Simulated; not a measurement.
**Nudged elastic band run: AlClFGeH5O2**

Input:

```yaml
crystal:
  periodic: [false, false, false]
  atoms:
    - { symbol: Ge, position_ang: [-0.672972, -0.328455, 0.135461] }
    - { symbol: Cl, position_ang: [-0.814959, 0.519775, 2.165063] }
    - { symbol: F, position_ang: [1.064182, -1.178508, -0.40244] }
    - { symbol: O, position_ang: [-0.176554, 1.106756, -0.806208] }
    - { symbol: H, position_ang: [0.630969, 1.533116, -0.460188] }
    - { symbol: H, position_ang: [-1.918919, -0.762123, -0.649217] }
    - { symbol: O, position_ang: [-0.573598, -2.172022, 1.063273] }
    - { symbol: Al, position_ang: [1.085841, -2.804404, 0.492812] }
    - { symbol: H, position_ang: [0.94839, -3.959169, -0.594207] }
    - { symbol: H, position_ang: [2.150675, -2.763189, 1.681494] }
    - { symbol: H, position_ang: [-0.740757, -2.024576, 2.015958] }
basis:
  gaussian: { orbitals: def2-SVP }
hamiltonian:
  xc: pbe
  dispersion: d4
neb:
  order_check: false
  images: 7
  f_tol: 0.03
  max_iterations: 60
  final_atoms:
    - { symbol: Ge, position_ang: [-0.60732534, -0.72993901, -0.57718651] }
    - { symbol: Cl, position_ang: [-0.11993179, 0.32855782, 2.81340853] }
    - { symbol: F, position_ang: [1.08632878, -1.51740148, -0.9920153] }
    - { symbol: O, position_ang: [-0.42178775, 0.97639455, -0.24948017] }
    - { symbol: H, position_ang: [-0.17004481, 1.09900389, 0.705812] }
    - { symbol: H, position_ang: [-1.45321046, -0.98986514, -1.82700845] }
    - { symbol: O, position_ang: [-0.61233912, -1.79729574, 0.83169614] }
    - { symbol: Al, position_ang: [0.94112419, -2.7771602, 0.50453899] }
    - { symbol: H, position_ang: [0.65769009, -4.18618626, -0.1851389] }
    - { symbol: H, position_ang: [2.11136328, -2.46049546, 1.53482269] }
    - { symbol: H, position_ang: [-0.42956907, -0.77841195, 2.08235199] }
  initial_path:
    images:
      - { positions_ang: [[-0.672972, -0.328455, 0.135461], [-0.814959, 0.519775, 2.165063], [1.064182, -1.178508, -0.40244], [-0.176554, 1.106756, -0.806208], [0.630969, 1.533116, -0.460188], [-1.918919, -0.762123, -0.649217], [-0.573598, -2.172022, 1.063273], [1.085841, -2.804404, 0.492812], [0.94839, -3.959169, -0.594207], [2.150675, -2.763189, 1.681494], [-0.740757, -2.024576, 2.015958]] }
      - { positions_ang: [[-0.47918949, -0.24230757, 0.11092353], [-0.70550541, 0.37109956, 2.2639418], [1.23878838, -0.88510987, -0.35628034], [-0.27735544, 1.20542686, -0.76438969], [0.10236862, 1.47572495, -0.60620371], [-1.57477677, -0.87417379, -0.65069702], [-0.17746926, -2.04748873, 1.00088739], [0.90955342, -2.93626544, 0.53571736], [0.99348313, -4.06277519, -0.50158362], [1.38309038, -3.0082071, 1.6165484], [-0.43068955, -1.82872269, 1.99293689]] }
      - { positions_ang: [[-0.28540699, -0.15616014, 0.08638607], [-0.59605182, 0.22242412, 2.36282061], [1.41339476, -0.59171173, -0.31012068], [-0.37815688, 1.30409773, -0.72257138], [-0.42623176, 1.41833391, -0.75221941], [-1.23063454, -0.98622458, -0.65217704], [0.21865948, -1.92295546, 0.93850178], [0.73326584, -3.06812688, 0.57862272], [1.03857626, -4.16638138, -0.40896024], [0.61550575, -3.25322521, 1.5516028], [-0.12062209, -1.63286937, 1.96991578]] }
      - { positions_ang: [[-0.09162448, -0.07001272, 0.0618486], [-0.48659824, 0.07374869, 2.46169941], [1.58800113, -0.2983136, -0.26396103], [-0.47895832, 1.40276859, -0.68075307], [-0.95483214, 1.36094286, -0.89823512], [-0.8864923, -1.09827537, -0.65365706], [0.61478822, -1.7984222, 0.87611617], [0.55697826, -3.19998832, 0.62152808], [1.08366939, -4.26998757, -0.31633686], [-0.15207887, -3.49824331, 1.4866572], [0.18944536, -1.43701606, 1.94689467]] }
      - { positions_ang: [[0.10215802, 0.01613471, 0.03731114], [-0.37714465, -0.07492675, 2.56057822], [1.76260751, -0.00491547, -0.21780137], [-0.57975976, 1.50143945, -0.63893475], [-1.48343252, 1.30355181, -1.04425083], [-0.54235007, -1.21032616, -0.65513707], [1.01091696, -1.67388893, 0.81373055], [0.38069067, -3.33184975, 0.66443345], [1.12876252, -4.37359375, -0.22371348], [-0.9196635, -3.74326142, 1.42171159], [0.49951281, -1.24116274, 1.92387356]] }
      - { positions_ang: [[-0.07521282, -0.17038372, -0.11631327], [-0.31284143, 0.02594439, 2.62378579], [1.59353783, -0.38303697, -0.41135485], [-0.54026676, 1.37017823, -0.54157111], [-1.15508559, 1.25241483, -0.60673512], [-0.77006517, -1.15521091, -0.94810492], [0.60510294, -1.70474063, 0.81822195], [0.52079905, -3.19317737, 0.62445983], [1.01099441, -4.32674188, -0.21406984], [-0.1619068, -3.42256993, 1.44998937], [0.26724234, -1.12547505, 1.96349317]] }
      - { positions_ang: [[-0.25258366, -0.35690215, -0.26993768], [-0.24853822, 0.12681554, 2.68699337], [1.42446815, -0.76115848, -0.60490834], [-0.50077375, 1.238917, -0.44420746], [-0.82673867, 1.20127785, -0.16921941], [-0.99778027, -1.10009565, -1.24107276], [0.19928892, -1.73559233, 0.82271334], [0.66090743, -3.05450498, 0.58448622], [0.89322631, -4.27989001, -0.20442619], [0.59584989, -3.10187844, 1.47826714], [0.03497187, -1.00978735, 2.00311278]] }
      - { positions_ang: [[-0.4299545, -0.54342058, -0.42356209], [-0.184235, 0.22768668, 2.75020095], [1.25539846, -1.13927998, -0.79846182], [-0.46128075, 1.10765577, -0.34684382], [-0.49839174, 1.15014087, 0.26829629], [-1.22549536, -1.0449804, -1.53404061], [-0.2065251, -1.76644404, 0.82720474], [0.80101581, -2.91583259, 0.5445126], [0.7754582, -4.23303813, -0.19478255], [1.35360659, -2.78118695, 1.50654491], [-0.1972986, -0.89409965, 2.04273238]] }
      - { positions_ang: [[-0.60732534, -0.72993901, -0.57718651], [-0.11993179, 0.32855782, 2.81340853], [1.08632878, -1.51740148, -0.9920153], [-0.42178775, 0.97639455, -0.24948017], [-0.17004481, 1.09900389, 0.705812], [-1.45321046, -0.98986514, -1.82700845], [-0.61233912, -1.79729574, 0.83169614], [0.94112419, -2.7771602, 0.50453899], [0.65769009, -4.18618626, -0.1851389], [2.11136328, -2.46049546, 1.53482269], [-0.42956907, -0.77841195, 2.08235199]] }
```

Run as:

```bash
$ dft run input.yaml --threads 4 --pin off --max-ram 5120MiB --backend cpu --events-out ev --progress --plain --runs-dir out
```

Output, in part (warnings, iteration lines):

```
NEB end point (image 0): max|allowed force component| = 2.068e-2 eV/Å (the criterion of neb.relax_end_points is 1.000e-2)
NEB end point (image 8): max|allowed force component| = 8.114e-3 eV/Å (the criterion of neb.relax_end_points is 1.000e-2)
NEB iter   1: max|band force component| = 5.200e3 eV/Å  barrier→ = 507.7705 eV  barrier← = 507.2057 eV  Δτ_max = 0.2000 Å  (265 SCF iters)
NEB iter   2: max|band force component| = 4.813e2 eV/Å  barrier→ = 80.9099 eV  barrier← = 80.3451 eV  Δτ_max = 0.2000 Å  (239 SCF iters)
NEB iter   3: max|band force component| = 4.001e2 eV/Å  barrier→ = 63.3454 eV  barrier← = 62.7807 eV  Δτ_max = 0.1974 Å  (247 SCF iters)
NEB iter   4: max|band force component| = 2.604e2 eV/Å  barrier→ = 43.5670 eV  barrier← = 43.0022 eV  Δτ_max = 0.1974 Å  (221 SCF iters)
NEB iter   5: max|band force component| = 1.390e2 eV/Å  barrier→ = 27.2427 eV  barrier← = 26.6780 eV  Δτ_max = 0.2000 Å  (215 SCF iters)
NEB iter   6: max|band force component| = 1.036e2 eV/Å  barrier→ = 18.3507 eV  barrier← = 17.7860 eV  Δτ_max = 0.1950 Å  (216 SCF iters)
NEB iter   7: max|band force component| = 7.378e1 eV/Å  barrier→ = 28.4364 eV  barrier← = 27.8716 eV  Δτ_max = 0.0987 Å  (228 SCF iters)
NEB iter   8: max|band force component| = 4.900e1 eV/Å  barrier→ = 13.9184 eV  barrier← = 13.3536 eV  Δτ_max = 0.0995 Å  (224 SCF iters)
NEB iter   9: max|band force component| = 2.897e1 eV/Å  barrier→ = 9.9705 eV  barrier← = 9.4057 eV  Δτ_max = 0.1011 Å  (219 SCF iters)
NEB iter  10: max|band force component| = 1.272e1 eV/Å  barrier→ = 5.1010 eV  barrier← = 4.5362 eV  Δτ_max = 0.1992 Å  (215 SCF iters)
NEB iter  11: max|band force component| = 1.256e1 eV/Å  barrier→ = 4.4912 eV  barrier← = 3.9264 eV  Δτ_max = 0.0994 Å  (225 SCF iters)
NEB iter  12: max|band force component| = 4.929e0 eV/Å  barrier→ = 2.6276 eV  barrier← = 2.0628 eV  Δτ_max = 0.1941 Å  (216 SCF iters)
NEB iter  13: max|band force component| = 1.477e0 eV/Å  barrier→ = 2.1371 eV  barrier← = 1.5723 eV  Δτ_max = 0.1985 Å  (214 SCF iters)
NEB iter  14: max|band force component| = 1.447e0 eV/Å  barrier→ = 2.0223 eV  barrier← = 1.4575 eV  Δτ_max = 0.1011 Å  (212 SCF iters)
NEB iter  15: max|band force component| = 9.232e-1 eV/Å  barrier→ = 1.9890 eV  barrier← = 1.4243 eV  Δτ_max = 0.1009 Å  (206 SCF iters)
NEB iter  16: max|band force component| = 8.029e-1 eV/Å  barrier→ = 1.8963 eV  barrier← = 1.3315 eV  Δτ_max = 0.1006 Å  (206 SCF iters)
NEB iter  17: max|band force component| = 4.309e-1 eV/Å  barrier→ = 1.7705 eV  barrier← = 1.2057 eV  CI = image 5  Δτ_max = 0.2000 Å  (209 SCF iters)
NEB iter  18: max|band force component| = 8.466e-1 eV/Å  barrier→ = 1.8220 eV  barrier← = 1.2572 eV  CI = image 5  Δτ_max = 0.1002 Å  (224 SCF iters)
NEB iter  19: max|band force component| = 6.892e-1 eV/Å  barrier→ = 1.7138 eV  barrier← = 1.1490 eV  CI = image 5  Δτ_max = 0.2000 Å  (210 SCF iters)
NEB iter  20: max|band force component| = 5.681e-1 eV/Å  barrier→ = 1.4733 eV  barrier← = 0.9085 eV  CI = image 5  Δτ_max = 0.1966 Å  (226 SCF iters)
NEB iter  21: max|band force component| = 1.528e0 eV/Å  barrier→ = 1.5420 eV  barrier← = 0.9772 eV  CI = image 5  Δτ_max = 0.1015 Å  (220 SCF iters)
NEB iter  22: max|band force component| = 1.421e0 eV/Å  barrier→ = 1.5420 eV  barrier← = 0.9772 eV  CI = image 5  Δτ_max = 0.2000 Å  (216 SCF iters)
NEB iter  23: max|band force component| = 1.330e0 eV/Å  barrier→ = 1.5138 eV  barrier← = 0.9491 eV  CI = image 5  Δτ_max = 0.1991 Å  (210 SCF iters)
NEB iter  24: max|band force component| = 1.249e0 eV/Å  barrier→ = 1.5893 eV  barrier← = 1.0245 eV  CI = image 5  Δτ_max = 0.2000 Å  (210 SCF iters)
NEB iter  25: max|band force component| = 1.491e0 eV/Å  barrier→ = 1.6016 eV  barrier← = 1.0368 eV  CI = image 5  Δτ_max = 0.1997 Å  (211 SCF iters)
NEB iter  26: max|band force component| = 1.449e0 eV/Å  barrier→ = 1.5752 eV  barrier← = 1.0104 eV  CI = image 5  Δτ_max = 0.2000 Å  (212 SCF iters)
NEB iter  27: max|band force component| = 1.573e0 eV/Å  barrier→ = 1.6099 eV  barrier← = 1.0452 eV  CI = image 4  Δτ_max = 0.2000 Å  (214 SCF iters)
NEB iter  28: max|band force component| = 1.514e0 eV/Å  barrier→ = 1.7429 eV  barrier← = 1.1781 eV  CI = image 4  Δτ_max = 0.1964 Å  (217 SCF iters)
NEB iter  29: max|band force component| = 1.293e0 eV/Å  barrier→ = 1.8018 eV  barrier← = 1.2370 eV  CI = image 4  Δτ_max = 0.2000 Å  (223 SCF iters)
NEB iter  30: max|band force component| = 1.316e0 eV/Å  barrier→ = 1.7539 eV  barrier← = 1.1891 eV  CI = image 4  Δτ_max = 0.1986 Å  (225 SCF iters)
NEB iter  31: max|band force component| = 9.096e-1 eV/Å  barrier→ = 1.7314 eV  barrier← = 1.1667 eV  CI = image 4  Δτ_max = 0.2000 Å  (216 SCF iters)
NEB iter  32: max|band force component| = 8.411e-1 eV/Å  barrier→ = 1.7519 eV  barrier← = 1.1871 eV  CI = image 4  Δτ_max = 0.2000 Å  (217 SCF iters)
NEB iter  33: max|band force component| = 6.356e-1 eV/Å  barrier→ = 1.5983 eV  barrier← = 1.0335 eV  CI = image 4  Δτ_max = 0.2000 Å  (218 SCF iters)
NEB iter  34: max|band force component| = 7.794e-1 eV/Å  barrier→ = 1.5019 eV  barrier← = 0.9371 eV  CI = image 4  Δτ_max = 0.0996 Å  (215 SCF iters)
NEB iter  35: max|band force component| = 7.726e-1 eV/Å  barrier→ = 1.4408 eV  barrier← = 0.8760 eV  CI = image 4  Δτ_max = 0.2000 Å  (209 SCF iters)
NEB iter  36: max|band force component| = 1.079e0 eV/Å  barrier→ = 1.3667 eV  barrier← = 0.8019 eV  CI = image 4  Δτ_max = 0.1001 Å  (215 SCF iters)
NEB iter  37: max|band force component| = 7.699e-1 eV/Å  barrier→ = 1.3785 eV  barrier← = 0.8137 eV  CI = image 4  Δτ_max = 0.2000 Å  (207 SCF iters)
NEB iter  38: max|band force component| = 9.638e-1 eV/Å  barrier→ = 1.3898 eV  barrier← = 0.8251 eV  CI = image 4  Δτ_max = 0.2000 Å  (216 SCF iters)
NEB iter  39: max|band force component| = 1.196e0 eV/Å  barrier→ = 1.4940 eV  barrier← = 0.9293 eV  CI = image 4  Δτ_max = 0.2000 Å  (206 SCF iters)
NEB iter  40: max|band force component| = 1.306e0 eV/Å  barrier→ = 1.4637 eV  barrier← = 0.8990 eV  CI = image 4  Δτ_max = 0.2000 Å  (214 SCF iters)
NEB iter  41: max|band force component| = 1.258e0 eV/Å  barrier→ = 1.5222 eV  barrier← = 0.9574 eV  CI = image 4  Δτ_max = 0.2000 Å  (217 SCF iters)
NEB iter  42: max|band force component| = 8.734e-1 eV/Å  barrier→ = 1.5910 eV  barrier← = 1.0262 eV  CI = image 4  Δτ_max = 0.2000 Å  (224 SCF iters)
NEB iter  43: max|band force component| = 9.822e-1 eV/Å  barrier→ = 1.6219 eV  barrier← = 1.0571 eV  CI = image 4  Δτ_max = 0.2000 Å  (218 SCF iters)
NEB iter  44: max|band force component| = 1.029e0 eV/Å  barrier→ = 1.5997 eV  barrier← = 1.0349 eV  CI = image 4  Δτ_max = 0.2000 Å  (209 SCF iters)
NEB iter  45: max|band force component| = 1.046e0 eV/Å  barrier→ = 1.4787 eV  barrier← = 0.9139 eV  CI = image 4  Δτ_max = 0.2000 Å  (208 SCF iters)
NEB iter  46: max|band force component| = 8.803e-1 eV/Å  barrier→ = 1.3034 eV  barrier← = 0.7387 eV  CI = image 4  Δτ_max = 0.2000 Å  (220 SCF iters)
NEB iter  47: max|band force component| = 1.735e0 eV/Å  barrier→ = 1.1974 eV  barrier← = 0.6327 eV  CI = image 5  Δτ_max = 0.2000 Å  (215 SCF iters)
NEB iter  48: max|band force component| = 2.791e0 eV/Å  barrier→ = 1.2166 eV  barrier← = 0.6518 eV  CI = image 5  Δτ_max = 0.1009 Å  (225 SCF iters)
NEB iter  49: max|band force component| = 2.096e0 eV/Å  barrier→ = 1.2230 eV  barrier← = 0.6583 eV  CI = image 5  Δτ_max = 0.2000 Å  (209 SCF iters)
NEB iter  50: max|band force component| = 1.871e0 eV/Å  barrier→ = 1.2191 eV  barrier← = 0.6543 eV  CI = image 5  Δτ_max = 0.1984 Å  (218 SCF iters)
NEB iter  51: max|band force component| = 1.256e0 eV/Å  barrier→ = 1.2041 eV  barrier← = 0.6394 eV  CI = image 5  Δτ_max = 0.1973 Å  (213 SCF iters)
NEB iter  52: max|band force component| = 5.966e-1 eV/Å  barrier→ = 1.1960 eV  barrier← = 0.6312 eV  CI = image 5  Δτ_max = 0.2000 Å  (212 SCF iters)
NEB iter  53: max|band force component| = 4.156e-1 eV/Å  barrier→ = 1.1919 eV  barrier← = 0.6272 eV  CI = image 5  Δτ_max = 0.1402 Å  (210 SCF iters)
NEB iter  54: max|band force component| = 4.440e-1 eV/Å  barrier→ = 1.1862 eV  barrier← = 0.6214 eV  CI = image 5  Δτ_max = 0.0701 Å  (199 SCF iters)
NEB iter  55: max|band force component| = 1.563e-1 eV/Å  barrier→ = 1.1785 eV  barrier← = 0.6137 eV  CI = image 5  Δτ_max = 0.1403 Å  (209 SCF iters)
NEB iter  56: max|band force component| = 1.513e-1 eV/Å  barrier→ = 1.1569 eV  barrier← = 0.5921 eV  CI = image 5  Δτ_max = 0.1449 Å  (206 SCF iters)
NEB iter  57: max|band force component| = 7.378e-1 eV/Å  barrier→ = 1.1224 eV  barrier← = 0.5576 eV  CI = image 5  Δτ_max = 0.0703 Å  (213 SCF iters)
NEB iter  58: max|band force component| = 2.469e-1 eV/Å  barrier→ = 1.1018 eV  barrier← = 0.5371 eV  CI = image 5  Δτ_max = 0.1411 Å  (207 SCF iters)
NEB iter  59: max|band force component| = 3.015e-1 eV/Å  barrier→ = 1.0639 eV  barrier← = 0.4991 eV  CI = image 5  Δτ_max = 0.1406 Å  (200 SCF iters)
NEB iter  60: max|band force component| = 1.291e0 eV/Å  barrier→ = 1.0523 eV  barrier← = 0.4875 eV  CI = image 6  Δτ_max = 0.0702 Å  (198 SCF iters)
Error: NEB band did not converge after 60 iterations: max|band force component| = 1.29e0 eV/Å (threshold 3.0e-2); raise `neb.max_iterations` in a new run, which can start from the last band evaluated (`neb.initial_path`, with `crystal.atoms` and `neb.final_atoms` set to its first and last images), …
```

It did not converge within its limit. The band didn't meet its force threshold, so its energies are provisional: the largest band force was still 1.29 eV/Å, and over the last iterations the top moved between 1.05 and 1.10 eV. Neighbouring images lie up to 3.3 Å apart, so the band is torn or far too coarse. Inner images lie below an end point, which means an intermediate or an end that isn't the lowest structure nearby. The orbitals stay closed-shell, which can raise the energy where a bond breaks towards radicals; this wasn't checked here.

Final band (atoms are numbered from 1 in the order of the input):

```json
{"image": "0", "path coordinate (Å)": "0.00", "energy (kcal/mol)": "0.0", "Ge1–Cl2 (Å)": "2.20", "O7–H11 (Å)": "0.98", "Cl2–H11 (Å)": "2.55"}
{"image": "1", "path coordinate (Å)": "3.31", "energy (kcal/mol)": "21.6", "Ge1–Cl2 (Å)": "2.19", "O7–H11 (Å)": "0.97", "Cl2–H11 (Å)": "2.41"}
{"image": "2", "path coordinate (Å)": "6.61", "energy (kcal/mol)": "23.4", "Ge1–Cl2 (Å)": "2.19", "O7–H11 (Å)": "0.98", "Cl2–H11 (Å)": "2.42"}
{"image": "3", "path coordinate (Å)": "9.92", "energy (kcal/mol)": "20.8", "Ge1–Cl2 (Å)": "2.20", "O7–H11 (Å)": "0.98", "Cl2–H11 (Å)": "2.43"}
{"image": "4", "path coordinate (Å)": "13.23", "energy (kcal/mol)": "-5.9", "Ge1–Cl2 (Å)": "2.16", "O7–H11 (Å)": "0.97", "Cl2–H11 (Å)": "2.94"}
{"image": "5", "path coordinate (Å)": "16.53", "energy (kcal/mol)": "23.8", "Ge1–Cl2 (Å)": "3.88", "O7–H11 (Å)": "1.90", "Cl2–H11 (Å)": "1.30"}
{"image": "6", "path coordinate (Å)": "19.27", "energy (kcal/mol)": "24.3", "Ge1–Cl2 (Å)": "3.58", "O7–H11 (Å)": "1.75", "Cl2–H11 (Å)": "1.34"}
{"image": "7", "path coordinate (Å)": "22.01", "energy (kcal/mol)": "22.3", "Ge1–Cl2 (Å)": "3.66", "O7–H11 (Å)": "1.67", "Cl2–H11 (Å)": "1.35"}
{"image": "8", "path coordinate (Å)": "24.76", "energy (kcal/mol)": "13.0", "Ge1–Cl2 (Å)": "3.59", "O7–H11 (Å)": "1.62", "Cl2–H11 (Å)": "1.36"}
```

Run time: 11 min on 4 threads of Arm Neoverse V2 (shared host), peak memory 0.22 GiB.
